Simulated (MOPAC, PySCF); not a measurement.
[Ti(CH3)3(SH)], neutral singlet in the gas phase. 

Cartesian coordinates (Å):
```xyz
15

Ti    -0.8408    -0.2532    -0.0699
C      0.8465    -0.4860    -1.2386
H      0.9401     0.3876    -1.9214
H      0.7167    -1.4132    -1.8425
H      1.7711    -0.5720    -0.6286
C     -2.5056    -0.0984    -1.2650
H     -3.2562    -0.8674    -0.9752
H     -2.2257    -0.2352    -2.3335
H     -2.9486     0.9147    -1.1304
C     -0.9392    -1.9674     1.0790
H     -1.0918    -2.8273     0.3872
H     -1.8033    -1.8980     1.7762
H     -0.0088    -2.1312     1.6644
S     -0.5590     1.5766     1.3009
H      0.5109     0.9025     1.8236
```
Charge 0, multiplicity 1.

All levels are single points at this geometry (BP86-D3(BJ)/def2-SVP); Pople sets use spherical d functions. Orbital energies aren't observables, and empty levels follow the basis.

B3LYP-D3(BJ)/def2-TZVP in PySCF gives dipole (D) = 1.46.

Question: Estimate the dipole (D) from each of these levels: PBE-D3(BJ)/def2-TZVP in PySCF; TPSSh-D3(BJ)/def2-TZVP in PySCF; B3LYP/3-21G in PySCF; B3LYP/6-31G* (LANL2DZ on Ti) in PySCF; B3LYP/LANL2DZ in PySCF; BP86/6-31G* (LANL2DZ on Ti) in PySCF; M06-2X/6-31G* (LANL2DZ on Ti) in PySCF; PBE/6-31G* (LANL2DZ on Ti) in PySCF; SVWN5/6-31G* (LANL2DZ on Ti) in PySCF; HF/3-21G in PySCF; HF/STO-3G in PySCF; PM7 in MOPAC.

Answer: 
```json
[
 {"level": "PBE-D3(BJ)/def2-TZVP in PySCF", "dipole (D)": "1.33"},
 {"level": "TPSSh-D3(BJ)/def2-TZVP in PySCF", "dipole (D)": "1.46"},
 {"level": "B3LYP/3-21G in PySCF", "dipole (D)": "2.65"},
 {"level": "B3LYP/6-31G* (LANL2DZ on Ti) in PySCF", "dipole (D)": "1.96"},
 {"level": "B3LYP/LANL2DZ in PySCF", "dipole (D)": "2.29"},
 {"level": "BP86/6-31G* (LANL2DZ on Ti) in PySCF", "dipole (D)": "1.84"},
 {"level": "M06-2X/6-31G* (LANL2DZ on Ti) in PySCF", "dipole (D)": "2.17"},
 {"level": "PBE/6-31G* (LANL2DZ on Ti) in PySCF", "dipole (D)": "1.84"},
 {"level": "SVWN5/6-31G* (LANL2DZ on Ti) in PySCF", "dipole (D)": "1.84"},
 {"level": "HF/3-21G in PySCF", "dipole (D)": "3.23"},
 {"level": "HF/STO-3G in PySCF", "dipole (D)": "0.43"},
 {"level": "PM7 in MOPAC", "dipole (D)": "1.79"}
]
```
